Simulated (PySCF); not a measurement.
# Polarisability and C₆ of Bh(73+) (bohrium, charge +73)

[Ar] 3d10 4s2 4p4, high-spin 3P determinant. Calculation: PySCF 2.14, in an even-tempered Gaussian basis (17 s from 13 bohr⁻², ratio 2.5; 14 p from 17 bohr⁻², ratio 2.5; 7 d from 30 bohr⁻², ratio 2.5; 4 f from 83 bohr⁻², ratio 2.7; 4 g from 120 bohr⁻², ratio 2.7); the spin-free X2C one-electron Hamiltonian (Gaussian nucleus). Coupled (time-dependent) response in atomic units; α is the mean over directions.

```tsv
method	mean α (bohr³)	α xx, yy, zz	C₆ (like pair)	S(−4)
UHF	0.004778	0.004996, 0.004343, 0.004996	0.0005162	7.138e-06
PBE0	0.004766	0.004974, 0.004351, 0.004974	0.0005137	7.138e-06
```

S(−4) is the Cauchy moment in α(ω) = α(0) + S(−4) ω² + …

Spin-orbit coupling is absent.

α(iu) at UHF:

```json
{"u (hartree)": "0", "α(iu) (bohr³)": "0.004778"}
{"u (hartree)": "3.00", "α(iu) (bohr³)": "0.004715"}
{"u (hartree)": "6.00", "α(iu) (bohr³)": "0.004536"}
{"u (hartree)": "12.0", "α(iu) (bohr³)": "0.003952"}
{"u (hartree)": "18.0", "α(iu) (bohr³)": "0.003285"}
{"u (hartree)": "24.0", "α(iu) (bohr³)": "0.002692"}
{"u (hartree)": "30.0", "α(iu) (bohr³)": "0.002220"}
{"u (hartree)": "45.0", "α(iu) (bohr³)": "0.001470"}
{"u (hartree)": "60.0", "α(iu) (bohr³)": "0.001077"}
{"u (hartree)": "90.0", "α(iu) (bohr³)": "0.0007033"}
{"u (hartree)": "150", "α(iu) (bohr³)": "0.0004192"}
```

A single London oscillator, α(iu) = α/(1 + u²/ω²), gives C₆ = (3/4) ω α². Matching the computed C₆ needs ω = 4 × 0.0005162 / (3 × 0.004778²) = 30.1 hartree.

For an ion, C₆ is the dispersion term alone; charge-induced terms of lower order in 1/R come first.

The components differ because the open shell of this determinant is not spherical; for a pure term their mean is the scalar polarisability.

Spin-orbit coupling is strong in this species (close to jj coupling), so the high-spin LS determinant is a model state, not a physical level.
